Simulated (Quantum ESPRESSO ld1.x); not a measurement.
Species: the francium ion Fr52+. Configuration: [Ar] 3d10 4s2 4p5.

Calculated with ld1.x of Quantum ESPRESSO 7.5: non-relativistic Kohn-Sham, LDA (Slater exchange, VWN5 correlation), spin-unpolarised, spherical densities, point nucleus; relativity is left out, which matters for an element this heavy.

Energy parts (hartree):
part                       energy
total                 -20449.5628
kinetic                20446.0858
electron-nucleus      -44489.0917
Hartree                 3869.4873
exchange-correlation    -276.0442

Orbitals (lengths in bohr, moments of r in powers of bohr; <r^-3> diverges for s and p1/2):
orbital	occ.	eigenvalue (hartree)	<r>	<r^2>	<r^-3>	<1/r>
1s	2	-3385.6487	0.01740	0.0004043	-	86.40
2s	2	-663.4060	0.07286	0.006217	-	20.46
2p	6	-644.3812	0.06148	0.004570	23660	20.50
3s	2	-234.5600	0.1792	0.03648	-	8.170
3p	6	-225.6963	0.1698	0.03324	5506	8.130
3d	10	-209.4712	0.1472	0.02510	994.2	8.054
4s	2	-115.4967	0.3472	0.1352	-	4.169
4p	5	-111.5062	0.3420	0.1321	1882	4.124

The highest occupied level is 4p at -3034.2 eV. For comparison, the ionisation energy in NIST's Atomic Spectra Database is 3115 eV (theoretical). In exact Kohn-Sham theory the highest level is minus the ionisation energy, but local and semilocal functionals leave it too shallow, through self-interaction and a potential that decays too fast; potentials with the right tail come closer. The density falls to 0.001 e/bohr^3 at r = 0.88 bohr. Virial ratio -V/T = 2.00017. Summed over all electrons, <r^2> = 1.495 bohr^2, which gives a Langevin (diamagnetic) susceptibility term of -1.18 x 10^-6 cm^3/mol.

Beside tabulated values, note that spin-unpolarised runs miss the spin-polarisation part of the exchange energy of open shells.

Cost: the calculation behind this took 1.4 s of wall time on one thread (processor not recorded).
